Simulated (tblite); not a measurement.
C7H12N (doublet state).
Atom-mapped SMILES: `[CH2:1][C@@H:2]([CH:3]=[CH2:4])[C:5](=[CH2:6])[CH2:7][NH2:8]` (hydrogens: H9, H10 on C1; H11 on C2; H12 on C3; H13, H14 on C4; H15, H16 on C6; H17, H18 on C7; H19, H20 on N8)

Geometry (GFN2-xTB, Å), atoms numbered from 1 in this order:
```xyz
20
C7H12N angstrom
C      0.731    0.831   -1.311
C      0.598   -0.333   -0.414
C      1.776   -0.570    0.492
C      2.983   -0.066    0.313
C     -0.663   -0.057    0.398
C     -0.646    0.693    1.491
C     -1.933   -0.645   -0.156
N     -2.113   -0.252   -1.548
H      0.322    0.797   -2.300
H      1.017    1.779   -0.898
H      0.423   -1.238   -1.006
H      1.573   -1.227    1.329
H      3.206    0.581   -0.518
H      3.796   -0.285    0.984
H     -1.545    0.919    2.041
H      0.269    1.103    1.880
H     -1.855   -1.739   -0.137
H     -2.777   -0.355    0.492
H     -2.947   -0.682   -1.932
H     -2.220    0.755   -1.612
```

Computed values, GFN2-xTB/tblite, gas phase, harmonic and unscaled. This tight-binding method is rough: wavenumbers can miss measured ones by several per cent, in bad cases by 10 to 20. One conformer, not necessarily the lowest. Open shells enter through the occupations alone, without spin polarisation, and single modes of such species can be off by tens of per cent.

Harmonic wavenumbers (cm⁻¹): 34.6, 72.4, 81.8, 176.6, 198.5, 226.9, 259.3, 282.5, 288.4, 376.3, 439.4, 496.9, 559.6, 607.0, 649.4, 706.5, 819.2, 882.7, 893.0, 895.6, 901.6, 961.1, 984.5, 1018.7, 1022.7, 1043.4, 1097.6, 1127.8, 1156.7, 1186.9, 1236.8, 1265.3, 1281.3, 1290.7, 1345.7, 1386.7, 1403.4, 1411.9, 1479.1, 1558.4, 1694.0, 1708.6, 2818.8, 2922.2, 2925.3, 3047.0, 3095.3, 3098.2, 3122.1, 3127.9, 3130.8, 3181.9, 3385.4, 3417.5.

A = 3630, B = 1335, C = 1145 MHz; mass 110.097 u (most abundant isotopes); point group C1, symmetry number 1; spin multiplicity 2.

What is the zero-point energy?

Half the sum of the wavenumbers: 36891 cm⁻¹ = 105.47 kcal/mol.

Entropy at 350 K, 1 bar (ideal gas, RRHO, classical rotation)?

Translation 40.83, rotation 28.93, vibration 35.88, spin (R ln 2) 1.38: S = 107.0 cal/(mol K).

And Cp and H(350 K) − H(0)?

Cp = 44.82 cal/(mol K), of which vibrations give 36.87 (their classical limit is 54 R = 107.3); H(350 K) − H(0) = 9.28 kcal/mol without the zero-point energy, 6.50 from vibrations.

How do the functions run with temperature in this model?

```
T (K)  S (cal/(mol K))  Cp (cal/(mol K))  H − H(0) (kcal/mol)  G − H(0) (kcal/mol)  ln q(vib)
  100             70.4              19.0                 1.32                -5.72       1.99
  200             86.8              29.1                 3.74               -13.61       4.69
  300            100.5              39.6                 7.17               -22.99       7.38
  500            125.4              58.6                17.08               -45.63      12.70
  800            157.3              76.9                37.65               -88.19      20.37
 1000            175.4              85.0                53.87              -121.50      25.14
```

q(vib) and H(0) count from the zero-point level.

Blend soft modes into free rotors: weight 1/[1 + (100 cm⁻¹/ν̃)⁴] for the oscillator and the rest for a rotor with moment μB/(μ + B), μ = h/(8π²ν), B = 10⁻⁴⁴ kg m². What vibrational entropy results?

32.61 cal/(mol K) in place of 35.88, which changes −T·S at 350 K by +1.15 kcal/mol.

Which modes carry the vibrational entropy at 350 K?

34.6 cm⁻¹: 5.86; 72.4 cm⁻¹: 4.40; 81.8 cm⁻¹: 4.16; 176.6 cm⁻¹: 2.67; 198.5 cm⁻¹: 2.45; 226.9 cm⁻¹: 2.20 cal/(mol K); the other 48 give 14.14 together.

Hindered rotation and anharmonicity are outside this model. Other conformers, if any are populated, would add a mixing term that is left out. The structure is chiral; the term R ln 2 for an equal mix with its mirror image is left out.

Time and hardware: the GFN2-xTB harmonic vibrations run behind this (20 atoms in its input) took 0.67 s of wall time on one thread of Arm Neoverse V1, with a peak memory of 0.18 GiB. The host was shared with other jobs, which can slow a run.
